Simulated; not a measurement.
The numbers below are computed, except where a source is named.
All-electron atom: Cd in [Kr] 4d10 5s1.75 5p0.25 (fractional occupations, a model configuration).

Code: a radial shooting solver on a logarithmic mesh with Libxc functionals. Model: scalar-relativistic Kohn-Sham, AM05, spin-polarised, spherical densities, finite nucleus; open shells are filled with parallel spins first (spin-orbit coupling, left out, can overturn this in heavy ions); Fermi nuclear charge, rms radius 4.6087 fm.

Energy parts (eV):
total: -152102.662
kinetic: 158232.853
electron-nucleus: -367867.242
Hartree: 61597.620
exchange-correlation: -4065.893

Orbitals (lengths in bohr, moments of r in powers of bohr; r(max) is where P^2 peaks; r(90%) holds 90 % of the orbital's charge):
orbital,occ.,eigenvalue (eV),r(90%),<r^2>,r(max),<1/r>
1s up,1,-26494.59,0.0546,0.001252,0.01970,50.59
1s down,1,-26494.58,0.0546,0.001252,0.01970,50.59
2s up,1,-3934.708,0.204,0.02047,0.1113,11.51
2s down,1,-3934.708,0.204,0.02047,0.1113,11.51
2p up,3,-3532.160,0.187,0.01612,0.08901,11.11
2p down,3,-3532.158,0.187,0.01612,0.08901,11.11
3s up,1,-733.2560,0.528,0.1472,0.3242,4.057
3s down,1,-733.2514,0.528,0.1472,0.3242,4.057
3p up,3,-601.2156,0.538,0.1483,0.3174,3.867
3p down,3,-601.2109,0.538,0.1483,0.3174,3.867
3d up,5,-394.2095,0.529,0.1334,0.2656,3.641
3d down,5,-394.2064,0.529,0.1334,0.2656,3.641
4s up,1,-106.2073,1.28,0.8762,0.7949,1.575
4s down,1,-106.2056,1.28,0.8760,0.7949,1.575
4p up,3,-67.3569,1.42,1.058,0.8449,1.418
4p down,3,-67.3511,1.42,1.057,0.8449,1.418
4d up,5,-12.2589,2.07,2.034,0.9817,1.053
4d down,5,-12.1976,2.05,2.013,0.9812,1.056
5s up,1,-6.1576,4.34,9.469,2.321,0.4490
5s down,0.75,-5.8082,4.36,9.515,2.308,0.4500
5p up,0.25,-1.5127,7.03,23.30,3.247,0.2946
5p down,0,-1.2230,7.59,26.52,3.294,0.2826

The highest occupied level is 5p up at -1.513 eV. The spin density at the nucleus is 5.505 e/bohr^3 (1s 0.017, 2s 0.017, 3s -0.004, 4s 0.002, 5s 5.473). Spin moment in Bohr magnetons: 0.5.

Cost: the run behind this took 0.24 s of wall time on one thread of Arm Neoverse V2. The host was shared with other jobs, which can slow a run.
